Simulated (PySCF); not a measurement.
CH₄Cl₂OSi₂, SMILES Cl[Si]1(CO[SiH2]1)Cl. Atoms are numbered in the order given.

```xyz
10

Cl     1.4984     0.1124     1.6725
Si     0.2951    -0.0152     0.0000
Cl     1.4984     0.1124    -1.6725
C     -0.9233    -1.4969     0.0000
O     -2.1560    -0.7678     0.0000
Si    -1.8465     0.9014     0.0000
H     -0.8487    -2.1389    -0.8943
H     -0.8487    -2.1389     0.8943
H     -2.3700     1.5876     1.2167
H     -2.3700     1.5876    -1.2167
```
Charge 0, spin multiplicity 1.

The structure is a stationary point at PBE0-D3(BJ)/def2-SVP. This is a generated structure with no PubChem entry under its InChIKey; it may be hypothetical.

These are M06-2X/def2-TZVP (PySCF) values and carry that method's errors.

ESP charges are fitted to the potential on shells at 1.4 to 2.0 van der Waals radii. Atomic charges (e):

| atom | meta-Löwdin | IAO | Mulliken | ESP fit |
|---|---|---|---|---|
| Cl1 | -0.28 | -0.30 | -0.20 | -0.09 |
| Si2 | 0.72 | 0.81 | 0.40 | 0.04 |
| Cl3 | -0.28 | -0.30 | -0.20 | -0.09 |
| C4 | -0.23 | -0.33 | -0.18 | -0.01 |
| O5 | -0.63 | -0.67 | -0.38 | -0.38 |
| Si6 | 0.64 | 0.75 | 0.29 | 0.42 |
| H7 | 0.12 | 0.15 | 0.14 | 0.10 |
| H8 | 0.12 | 0.15 | 0.14 | 0.10 |
| H9 | -0.09 | -0.12 | -0.01 | -0.05 |
| H10 | -0.09 | -0.12 | -0.01 | -0.05 |

Problem. Give the Mayer and Wiberg (Löwdin basis) orders of the bonds. (The exact figures need the calculation; the answer reports its results.)

Solution. 
| bond | Mayer | Wiberg |
|---|---|---|
| Cl1–Si2 | 1.18 | 1.83 |
| Si2–Cl3 | 1.18 | 1.83 |
| Si2–C4 | 0.92 | 1.09 |
| C4–O5 | 0.92 | 1.45 |
| Si2–Si6 | 0.95 | 1.01 |
| O5–Si6 | 1.08 | 1.45 |
| C4–H7 | 0.94 | 0.89 |
| C4–H8 | 0.94 | 0.89 |
| Si6–H9 | 0.94 | 0.95 |
| Si6–H10 | 0.94 | 0.95 |
